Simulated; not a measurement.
Reaction (substitution at a C–C bond): `[SiH3]CC([SiH3])Cl` + H–F → `FC([SiH3])Cl` + `C[SiH3]`

Isolated molecules relaxed with PBE0-D4/def2-TZVP; ΔE leaves out vibrations. CCSD(T)/CBS adds triple-zeta CCSD(T) − MP2 to the extrapolated MP2 energy (def2 sets, frozen cores). This one scheme is used for every species. Functionals use def2-TZVPP. Each species was taken in one conformer, which may not be the lowest.

CCSD(T)/CBS gives +13.2 kcal/mol.

Q: Another level gave +15.0 kcal/mol. Which?
A. MP2/def2-TZVPP
B. PBE-D4/def2-TZVPP
C. r2SCAN/def2-TZVPP
D. PBE0-D4/def2-TZVPP

A: A. MP2/def2-TZVPP 15.0, PBE-D4 9.3, r2SCAN 7.4, PBE0-D4 10.9 kcal/mol.

Largest T1 diagnostic among the species: 0.011.

The D4 term adds +4.3 kcal/mol with B3LYP and +2.4 kcal/mol with PBE0; it sums over pairs of atoms, weighted by their polarisabilities, and B3LYP, whose exchange is more repulsive, gets the larger term. In def2-TZVPP, CCSD(T) changes the Hartree–Fock value by +7.3 kcal/mol (the triples alone add +0.8 kcal/mol) and MP2 changes it by +10.2 kcal/mol.

B3LYP here is the variant with VWN-RPA as its local correlation; programs differ in this.

CCSD(T)/CBS has its own doubt, a few kJ/mol and more with outer-core shells, so smaller differences from it don't rank the levels.

Wall-clock times of runs on species here: PBE0-D4/def2-TZVP vibrational analysis (3 runs), 1.2 to 90 s each. They ran on 2 to 4 threads of AMD EPYC 7B13 or Arm Neoverse V2 (where recorded). Some shared hosts; development build.
